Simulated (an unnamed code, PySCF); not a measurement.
Al(H)(Me)2(NH3) (C2H10AlN), SMILES N.[CH3][AlH][CH3] (of its parts, which are bonded in the computed structure), neutral, multiplicity 1. Atoms are numbered in the order given.

```xyz
14

Al    -0.3906    -0.2041     0.3328
H     -1.5353    -1.3076     0.5775
C      1.3085    -0.4205     1.3363
H      1.6876    -1.4590     1.3354
H      1.1771    -0.1451     2.3985
H      2.1189     0.2258     0.9507
C     -0.9849     1.6425    -0.0883
H     -1.3742     2.1472     0.8145
H     -1.8003     1.6799    -0.8339
H     -0.1645     2.2808    -0.4660
N      0.2185    -0.8387    -1.5664
H     -0.5542    -0.8035    -2.2358
H      0.5588    -1.8031    -1.5449
H      0.9728    -0.2564    -1.9390
```

The structure is a stationary point at B3LYP-D3(BJ)/def2-SVP. The structure was generated by enumeration; whether it is a known compound was not checked.

Two levels are set side by side: PBE-D3(BJ)/def2-SVP (unnamed code) and B3LYP-D3(BJ)/def2-SVP (unnamed code). Each level has its own optimised geometry; the coordinates shown are those of the second. Frequencies come from the Hessian of PySCF at each geometry. Differences are taken from unrounded values.

```json
[
 {"quantity": "mean bond length (Å)", "B3LYP-D3(BJ)": "1.336"},
 {"quantity": "bond Al1–C3 (Å)", "B3LYP-D3(BJ)": "1.985"},
 {"quantity": "bond Al1–C7 (Å)", "B3LYP-D3(BJ)": "1.985"},
 {"quantity": "bond Al1–N11 (Å)", "B3LYP-D3(BJ)": "2.093"},
 {"quantity": "bond Al1–H2 (Å)", "B3LYP-D3(BJ)": "1.609"},
 {"quantity": "bond C3–H4 (Å)", "B3LYP-D3(BJ)": "1.106"},
 {"quantity": "bond C3–H5 (Å)", "B3LYP-D3(BJ)": "1.105"},
 {"quantity": "bond C3–H6 (Å)", "B3LYP-D3(BJ)": "1.106"},
 {"quantity": "bond C7–H8 (Å)", "B3LYP-D3(BJ)": "1.105"},
 {"quantity": "bond C7–H9 (Å)", "B3LYP-D3(BJ)": "1.106"},
 {"quantity": "bond C7–H10 (Å)", "B3LYP-D3(BJ)": "1.106"},
 {"quantity": "bond N11–H12 (Å)", "B3LYP-D3(BJ)": "1.023"},
 {"quantity": "bond N11–H13 (Å)", "B3LYP-D3(BJ)": "1.023"},
 {"quantity": "bond N11–H14 (Å)", "B3LYP-D3(BJ)": "1.023"},
 {"quantity": "highest harmonic wavenumber (cm⁻¹)", "B3LYP-D3(BJ)": "3571"},
 {"quantity": "mean harmonic wavenumber (cm⁻¹)", "B3LYP-D3(BJ)": "1411"},
 {"quantity": "zero-point energy (kcal/mol)", "B3LYP-D3(BJ)": "72.60"}
]
```

Task: What does PBE-D3(BJ) give, and how far is it from B3LYP-D3(BJ)? (An estimate is asked for; the answer gives what the named calculation found.)

Result: 
| quantity | PBE-D3(BJ) | PBE-D3(BJ) minus B3LYP-D3(BJ) |
|---|---|---|
| mean bond length (Å) | 1.344 | 0.008 |
| bond Al1–C3 (Å) | 1.992 | 0.007 |
| bond Al1–C7 (Å) | 1.992 | 0.007 |
| bond Al1–N11 (Å) | 2.101 | 0.008 |
| bond Al1–H2 (Å) | 1.624 | 0.016 |
| bond C3–H4 (Å) | 1.112 | 0.007 |
| bond C3–H5 (Å) | 1.112 | 0.007 |
| bond C3–H6 (Å) | 1.113 | 0.007 |
| bond C7–H8 (Å) | 1.112 | 0.007 |
| bond C7–H9 (Å) | 1.112 | 0.007 |
| bond C7–H10 (Å) | 1.113 | 0.007 |
| bond N11–H12 (Å) | 1.030 | 0.007 |
| bond N11–H13 (Å) | 1.030 | 0.007 |
| bond N11–H14 (Å) | 1.030 | 0.007 |
| highest harmonic wavenumber (cm⁻¹) | 3502 | -69 |
| mean harmonic wavenumber (cm⁻¹) | 1377 | -33 |
| zero-point energy (kcal/mol) | 70.88 | -1.72 |

GGA bonds tend to be longer and softer than those of functionals with exact exchange. Differences between two approximate levels are no errors against the true value.
